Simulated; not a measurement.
Trial structure: BeHCl, start shape: bent 90.

```xyz
3

Be     0.1644     0.0000    -0.7526
H      1.0467     0.0000     0.1297
Cl    -1.2111     0.0000     0.6229
```
Charge 0, spin multiplicity 1.

### Question
Describe the outcome of relaxing it with frozen-core CCSD(T)/def2-TZVP, restricted as run.

### Answer
After 8 energy evaluations the energy has fallen by 49.0 kcal/mol and the intended bonds are there, in a shape that is linear. The end point (C∞v): minimum.

Final distances Be1–H2 1.328 Å, Be1–Cl3 1.815 Å; angles at Be1 180°.

Frozen core orbitals: 5, fewer than the noble-gas cores hold. Bonds are judged by distance (1.2 times the sum of covalent radii, 1.32 for bridging hydrogen, 1.5 where pieces are held stiffly; atoms across a flat four-ring of two O, N, S or halogen bridges, and doubly bridged s-block atoms, are not joined).

The first relaxation and Hessian took roughly 80 core-seconds.
